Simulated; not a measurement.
The gradient vanishes at this geometry of H5NSi2 (point group Cs).

```xyz
8

Si     0.9147    -0.6032    -0.1991
Si    -1.2837     0.2185    -0.0034
N      2.2854     0.1056     0.2287
H      1.0456    -1.9552    -0.7976
H     -1.3997     1.4849    -0.7726
H     -1.5751     0.4922     1.4282
H     -2.2599    -0.7726    -0.5282
H      2.2727     1.0296     0.6438
```
Charge 0, spin multiplicity 1.

Is this stationary point a minimum or a saddle point for PBE0/def2-TZVP, restricted as run? Give the evidence from the Hessian.

First-order saddle, 70i cm⁻¹. Vibrational wavenumbers (cm⁻¹): 70i, 173, 332, 406, 503, 513, 674, 768, 828, 886, 931, 933 (the lowest ones). The lowest imaginary mode moves mainly H7, H5, H6, H4. Stepping along it and relaxing lowers the energy by 0.016 eV: the bonds are kept (that point against this one: another conformation, H–Si–Si–N torsions 0/120° against 59/60/180°), and the point group is then Cs (minimum). Another start of this set ends 1.01 eV lower than the final point (N1[SiH2][SiH2]1; C2v).
